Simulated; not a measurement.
A set of 12 reactions (substitution), with CCSD(T)/CBS values in kJ/mol:

| reaction | ΔE |
| --- | --- |
| `OC1BC1` + HCl → `ClC1BC1` + H₂O | -36.0 |
| `[GeH3][CH]1O[SiH2]O1` + H–F → `FC1O[SiH2]O1` + GeH₄ | -6.8 |
| `C/N=C/NC` + NH₃ → `C/N=C\N` + CH₃NH₂ | 26.8 |
| `[SiH3]B[CH2][SnH3]` + HBr → `[SiH3]BCBr` + `[SnH4]` | 62.0 |
| `CC(O)(O)F` + H₂Se → `CC(O)(F)[SeH]` + H₂O | 18.4 |
| `C[CH2][GaH][SeH]` + `CCCO` → `CCCOCC` + `[GaH2][SeH]` | 61.9 |
| `C[CH2][Zn][NH2]` + `CC(F)S` → `CSC(C)F` + `[CH3][Zn][NH2]` | -16.1 |
| `BOC#CS` + H₂Te → `SC#C[TeH]` + `BO` | -102.8 |
| `C[CH](C)[Ga]([SH])[SH]` + `[NH2][Al]([F])[F]` → `CC(C)[NH][Al]([F])[F]` + `[SH][GaH][SH]` | 55.8 |
| `C[CH2][Ga]([F])[SH]` + `C=C(N)N` → `C=C(N)NC` + `[CH3][Ga]([F])[SH]` | 23.9 |
| `B[Se]CF` + `N[SiH3]` → `FCN[SiH3]` + `B[SeH]` | -9.2 |
| `C[CH2][GeH]` + `CCN` → `CCNCC` + `[GeH2]` | 50.5 |

Program: an electronic-structure code. Geometries: PBE0-D4/def2-TZVP. ΔE: electronic, gas phase. CBS: MP2 limit from def2 TZ/QZ plus the TZ coupled-cluster correction, frozen cores. This one scheme is used for every species. Double bonds are as drawn, so ΔE can hold a change between cis and trans. DFT in def2-TZVPP. B3LYP here is the variant with VWN-RPA as its local correlation; programs differ in this. def2 core potentials past Kr. For Br, Ga, Ge, Se, Sn, Te outer-core shells are correlated without core-valence functions, which leaves a few kJ/mol of doubt a bond. Scalar relativity is left out up to krypton. One conformer a species, not always the lowest. Close contacts that the SMILES don't draw, and that count in the energies: Br···B 2.29 Å in `[SiH3]BCBr`.

(1) Give the mean, mean absolute and largest difference (level minus CCSD(T)/CBS, kJ/mol) for: PBE-D4, r2SCAN-D4, B3LYP-D4, ωB97X-V, PBE, r2SCAN, PBE0, B3LYP, HF/def2-TZVPP, SCS-MP2/def2-TZVPP, CCSD(T)/def2-TZVPP, MP2/def2-QZVPP, HF/CBS(def2), CCSD/CBS(def2). (Estimate.)

The largest T1 diagnostic in the set is 0.015, for `BOC#CS` (customary mark 0.02).

CCSD(T)/CBS is a level of theory with its own doubt, and the functionals carry their triple-zeta basis error, so these figures describe this set and don't rank the functionals.

Results:

(1) The program gave:
| level | mean | mean absolute | largest |
| --- | --- | --- | --- |
| PBE-D4 | -2.1 | 5.4 | 14.3 |
| r2SCAN-D4 | -2.8 | 7.0 | -21.6 |
| B3LYP-D4 | -2.2 | 6.6 | 14.8 |
| ωB97X-V | -3.6 | 9.9 | -20.8 |
| PBE | -2.4 | 7.1 | -19.0 |
| r2SCAN | -2.9 | 7.3 | -23.4 |
| PBE0 | -2.3 | 8.2 | -20.4 |
| B3LYP | -2.7 | 9.8 | -23.0 |
| HF/def2-TZVPP | -5.0 | 17.5 | -40.0 |
| SCS-MP2/def2-TZVPP | -1.8 | 3.2 | -6.7 |
| CCSD(T)/def2-TZVPP | -1.4 | 4.5 | -7.5 |
| MP2/def2-QZVPP | 0.3 | 4.1 | -10.3 |
| HF/CBS(def2) | -5.2 | 17.4 | -40.8 |
| CCSD/CBS(def2) | 0.2 | 1.8 | 4.4 |

Wall-clock times of runs on species here (2 to 18 atoms): PBE-D4/def2-TZVPP single point (47 runs), 0.2 to 7 s each on 2 to 4 threads, plus one NVIDIA H100 GPU for 3 of the runs; r2SCAN-D4/def2-TZVPP single point (47 runs), 0.45 to 10 s each on 2 to 4 threads, plus one NVIDIA H100 GPU for 3 of the runs; PBE0-D4/def2-TZVP relaxation (47 runs), 0.65 to 94 s each on 2 to 4 threads, plus one NVIDIA H100 GPU for 3 of the runs; PBE0-D4/def2-TZVP vibrational analysis (39 runs), 0.8 s to 4.3 min each on 2 to 4 threads, plus one NVIDIA H100 GPU for one of the runs. They ran on various AMD EPYC, Arm Neoverse and Intel Xeon processors (where recorded). Some hosts and some GPUs were shared with other jobs. The program was a development build.
